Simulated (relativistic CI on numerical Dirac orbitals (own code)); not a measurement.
Method of calculation: Dirac-Coulomb-Breit CI, KLI orbitals optimised for each configuration, QED by a radiative potential, unscaled Slater integrals (own radial code, finite nucleus).

The strongest absorption lines from the ground level of an ion, among the configurations computed and to levels below about 5350 eV (vacuum wavelength in Å, gf): 3.1113 (0.14), 3.1291 (0.12), 3.1306 (0.11), 3.3308 (0.14), 3.3320 (0.25), 4.9903 (0.24), 17.363 (1.5), 71.125 (0.17).

Task: Which ion is it?
A. Md⁷²⁺
B. Md⁷⁴⁺
C. Nh⁸⁴⁺
D. Ac⁶⁰⁺

Result: A. Md⁷²⁺ has 29 electrons and the ground level 3d¹⁰4s ²S1/2; the strongest line goes to 3d¹⁰4p ²P°3/2. The pattern of lines fixes the number of electrons, and along that sequence the line energies rise steadily with the charge (about as its square where n changes within one kind of shell, about linearly where n is kept but much faster in heavy ions where fine structure, which grows about as Z⁴, sets the gap, and irregularly where shells cross), which fixes Z. Configurations outside the model, such as inner-shell arrays, can give stronger lines. At this charge energies of transitions that change n are usually good to better than 1 %, and those within a shell (Δn = 0) to a few per cent.

LS names give the leading component of a level, which can be under half, so a name can repeat, a term be missing and a line seem to break the LS rules.

The run behind this needed 1.5 s on one thread (processor not recorded).
